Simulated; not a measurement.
Reaction (isomerisation): `C/N=C(\C)[SiH3]` → `C=CCN[SiH3]`

Gas-phase electronic energies from the program, PBE0-D4/def2-TZVP geometries. CCSD(T)/CBS is the MP2 limit (def2-TZVPP, def2-QZVPP) plus CCSD(T) − MP2 in def2-TZVPP, frozen cores. Functionals use def2-TZVPP. B3LYP here is the variant with VWN-RPA as its local correlation; programs differ in this. One conformer a species, not always the lowest.

CCSD(T)/CBS gives -54.0 kJ/mol.

Task: Another level gave -49.2 kJ/mol. Which?
A. CCSD/def2-TZVPP
B. r2SCAN/def2-TZVPP
C. PBE/def2-TZVPP
D. B3LYP-D4/def2-TZVPP

Result: D. B3LYP-D4 -49.2, CCSD/def2-TZVPP -54.9, PBE -38.6, r2SCAN -45.1 kJ/mol.

Largest T1 diagnostic among the species: 0.012.

From PBE to PBE0 (25 % exact exchange), in def2-TZVPP and without D4, ΔE moves by −8.7 kJ/mol. In def2-TZVPP, CCSD(T) changes the Hartree–Fock value by +17.1 kJ/mol (the triples alone add +4.3 kJ/mol) and MP2 changes it by +14.5 kJ/mol.

CCSD(T)/CBS has its own doubt, a few kJ/mol and more with outer-core shells, so smaller differences from it don't rank the levels.

Wall times of runs on species here (14 atoms): PBE0-D4/def2-TZVPP single point (2 runs), 3.5 to 4.2 s each; CCSD(T)/def2-TZVPP single point (2 runs), 4.8 to 5.4 min each. They ran on 4 threads of Arm Neoverse V1 (where recorded). Some hosts were shared with other jobs. The program was a development build.
